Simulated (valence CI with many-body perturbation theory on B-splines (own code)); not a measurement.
## Rg XXX: magnetic and hyperfine properties of the levels

Calculated by relativistic CI+MBPT: four valence electrons over a frozen Dirac-Fock core [Xe] 4f14 5d10, radial functions for each j: 7 s, 7 p, 7 d, 7 f, 4 g, 2 h, with the one-electron correlation potential Σ1, the two-electron term Σ2, the three-electron term Σ3, Breit, model QED; selected CI, second order for the rest, scaled by the run's own slope (own B-spline code, finite nucleus).

The last digits are not significant, and no measured levels were compared; by estimate large intervals hold to a few tenths of a per cent, small ones and those within an open d or f shell to about a per cent. The start configuration was taken from a lighter ion of the sequence.

A/g_I is the dipole constant over the nuclear g factor μ/I (μ in nuclear magnetons, uniformly magnetised nucleus), B/Q the quadrupole constant per barn. Both hold the static response of the core; the bare values leave it out. Large factors of s and p1/2 electrons are usually good to 5 to 10 %; those of open d and f shells near neutrality can be off by tens of per cent, and small factors of p3/2, d and f electrons come from cancelling terms and can be off by a factor of two or in sign, in half-filled shells by more. B is blank for J = 1/2, where it vanishes, and for nearly pure S terms. Energies count from the lowest level. Levels with J = 0 are left out.

Levels are named by their leading jj configuration (3d3/2^4 stands for four electrons in 3d with j = 3/2), which in mixed levels can hold well under half, so a name can repeat and another be missing. Letters in brackets count levels of one name in rising energy.

```csv
Level,E (eV),g,A/g_I (MHz),A/g_I bare,B/Q (MHz/b),B/Q bare
(5f5/2^4) J=4,0.000,0.757,6820,5600,-5070,-3800
(5f5/2^4) J=2,2.498,0.857,5670,5680,4560,3520
(5f5/2^3 6s) J=4,4.729,0.674,-177000,-169000,1020,851
(5f5/2^3 5f7/2) J=5 [a],6.180,0.939,4290,4370,-3580,-2750
(5f5/2^3 6s) J=5,6.257,0.947,170000,162000,724,604
(5f5/2^3 5f7/2) J=4 [a],7.766,0.962,3990,4630,-5200,-3800
(5f5/2^3 5f7/2) J=1 [a],8.155,0.240,14300,10500,1080,773
(5f5/2^3 6s) J=1,8.340,0.394,-448000,-428000,-165,-140
(5f5/2^3 5f7/2) J=6 [a],8.471,0.979,3760,4310,-335,-406
(5f5/2^3 6s) J=2 [a],8.978,1.157,420000,401000,919,665
(5f5/2^3 5f7/2) J=3 [a],8.986,0.983,3780,4550,-4200,-3080
(5f5/2^3 5f7/2) J=7,9.062,0.994,3530,4280,3600,2370
(5f5/2^3 5f7/2) J=2 [a],9.093,0.765,6830,5960,-2510,-1740
(5f5/2^3 5f7/2) J=3 [b],9.354,1.048,2900,3750,5050,3780
(5f5/2^3 5f7/2) J=8,9.448,1.005,3400,4270,7720,5210
(5f5/2^3 5f7/2) J=2 [b],10.056,1.349,-1360,1920,-1790,-1640
(5f5/2^3 6s) J=2 [b],10.314,0.555,-277000,-264000,-999,-764
(5f5/2^3 5f7/2) J=5 [b],11.058,1.068,2490,3700,883,164
(5f5/2^3 6s) J=3,11.238,1.046,281000,268000,859,674
(5f5/2^3 5f7/2) J=4 [b],12.349,1.134,1580,3210,8200,5790
(5f5/2^2 5f7/2 6s) J=6 [a],12.457,1.070,127000,121000,2750,1870
(5f5/2^2 5f7/2 6s) J=5 [a],12.767,0.944,-78100,-73500,1580,1030
(5f5/2^3 5f7/2) J=1 [b],13.369,1.496,-3420,-388,2110,1480
(5f5/2^2 5f7/2^2) J=6 [a],13.975,1.001,3440,3820,-1170,-880
(5f5/2^3 5f7/2) J=4 [c],14.187,1.114,1840,3340,541,142
(5f5/2^2 5f7/2 6s) J=4 [a],14.247,0.963,-94600,-89000,-2950,-2350
(5f5/2^2 5f7/2 6s) J=2 [a],14.685,1.338,189000,182000,-3600,-2920
(5f5/2^2 5f7/2 6s) J=3 [a],14.796,1.099,89600,86200,-5220,-4050
(5f5/2^3 5f7/2) J=6 [b],14.890,1.069,2520,3840,7020,4720
(5f5/2^2 5f7/2 6s) J=5 [b],14.971,1.061,131000,125000,-1810,-1390
(5f5/2^2 5f7/2^2) J=7 [a],15.178,1.050,2760,3680,880,439
(5f5/2^2 6s^2) J=4,15.262,0.885,4260,4740,3290,2780
(5f5/2^2 5f7/2 6s) J=7 [a],15.337,1.097,109000,105000,7620,5420
(5f5/2^3 5f7/2) J=5 [c],15.344,1.157,1300,3350,10600,7550
(5f5/2^3 5f7/2) J=2 [c],15.453,1.311,-871,1490,4760,3440
(5f5/2^3 5f7/2) J=3 [c],15.550,1.179,910,2720,766,334
(5f5/2^2 5f7/2^2) J=8 [a],15.861,1.070,2500,3670,4040,2540
(5f5/2^2 5f7/2 6s) J=1 [a],16.083,0.990,-316000,-299000,-2800,-2090
(5f5/2^2 5f7/2 6s) J=6 [b],16.156,0.930,-99700,-94000,7940,5820
```

Run time: the calculation behind this took 3.7 min of wall time on one thread of Intel Xeon at 2.3 GHz. The host was shared, so the time is rough.
